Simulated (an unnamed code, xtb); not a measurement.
Molecule: FeBr, net charge 0, sextet state. The spin state was set by rule; other spins were not relaxed. SMILES: [Fe][Br]

Atoms: Fe1, Br2. Bonds: Fe1-Br2.

Optimised bond lengths (Å) and angles (degrees) at several levels: GFN-FF with xtb; GFN1-xTB with xtb; B3LYP-D3(BJ)/def2-TZVP with the unnamed code.

| coordinate | GFN-FF | GFN1-xTB | B3LYP-D3(BJ)/def2-TZVP |
|---|---|---|---|
| Fe1-Br2 | 2.176 | 2.219 | 2.354 |
